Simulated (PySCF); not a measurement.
From a computed spectrum to the compound

A species of 5 atoms with charge 1 has these harmonic modes (PBE0, small Gaussian bases with core potentials, PySCF 2.14.0):

```json
{"cm⁻¹": "55", "km/mol": "6.9", "symmetry": "a1"}
{"cm⁻¹": "127", "km/mol": "0.0", "symmetry": "a2"}
{"cm⁻¹": "130", "km/mol": "1.1", "symmetry": "b2"}
{"cm⁻¹": "132", "km/mol": "9.3", "symmetry": "b1"}
{"cm⁻¹": "185", "km/mol": "7.4", "symmetry": "a1"}
{"cm⁻¹": "453", "km/mol": "217.4", "symmetry": "b2"}
{"cm⁻¹": "456", "km/mol": "54.9", "symmetry": "a1"}
{"cm⁻¹": "2054", "km/mol": "1223.5", "symmetry": "b2"}
{"cm⁻¹": "2083", "km/mol": "386.8", "symmetry": "a1"}
```

(1) Which species is it, and in which structure?

Results:

(1) [Ce(NC)2]+ (singlet in the valence; each metal's 4f electrons, 1 of them, lie in its core potential, out of spins and levels):
```xyz
5

Ce    0.0000    0.0000   -0.4308
N     1.8160    0.0000    0.8260
C     2.7719    0.0000    1.5472
N    -1.8160    0.0000    0.8260
C    -2.7719    0.0000    1.5472
```
Ideal gas at 298.15 K and 1 bar: S = 362.8 J/(mol K), Cp = 84.8 J/(mol K), H − H(0 K) = 20.3 kJ/mol (rigid rotor, harmonic modes, spin degeneracy alone, that of the 4f electrons in the core included; the modes under 60 cm⁻¹ make these uncertain). An lcecp potential fixes the number of 4f electrons, so in runs with it no electron can move into or out of that shell.
 The answer isn't unique; the calculation gave this one.

The PySCF run behind this (5 atoms in its input) took 30 s of wall time on 2 threads of Arm Neoverse V1. The host was shared with other jobs, which can slow a run.
